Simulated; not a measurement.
Values are calculated unless marked as measured or tabulated.
Kinetic energies: the exact non-interacting value of the Kohn-Sham orbitals and orbital-free approximations, in hartree. Species: As [Ar] 3d10 4s2 4p3; As3+ [Ar] 3d10 4s2; Ne3+ [He] 2s2 2p3; Rg [Rn] 5f14 6d10 7s1. Code: a radial shooting solver on a logarithmic mesh with Libxc functionals. Model: non-relativistic Kohn-Sham, PBE, spin-polarised, spherical densities, point nucleus. Every spin shell is full or empty, so the densities are truly spherical. Functionals are evaluated on that one density, not self-consistently.

\begin{tabular}{lrrrr}
functional & As & As3+ & Ne3+ & Rg \\ \hline
exact & 2234.14 & 2232.13 & 124.031 & 40074.9 \\
Thomas-Fermi & 2098.2 & 2096.0 & 113.32 & 38415 \\
von Weizsacker & 1067.0 & 1067.9 & 93.758 & 12700 \\
TF + vW & 3165.1 & 3163.9 & 207.08 & 51115 \\
TF + vW/9 & 2216.7 & 2214.7 & 123.74 & 39826 \\
TF + vW/5 & 2311.6 & 2309.6 & 132.07 & 40955 \\
LC94 & 2233.8 & 2231.6 & 124.18 & 40092 \\
APBEK & 2235.6 & 2233.5 & 124.28 & 40097 \\
Perdew 92 & 2217.0 & 2214.9 & 123.76 & 39829 \\
Thakkar & 2222.9 & 2220.8 & 124.17 & 39731 \\
Pearson & 2208.3 & 2206.0 & 120.59 & 39778 \\
LKT & 2737.3 & 2736.1 & 175.31 & 45717 \\
PG1 & 2632.1 & 2630.9 & 167.17 & 44459 \\
DePristo-Kress & 2231.5 & 2229.4 & 123.40 & 39996 \\
Ernzerhof & 2224.8 & 2222.8 & 125.39 & 39896 \\
\end{tabular}

Time and hardware: 4 timed runs behind this took 0.08 to 0.35 s of wall time each, on one thread (processor not recorded).
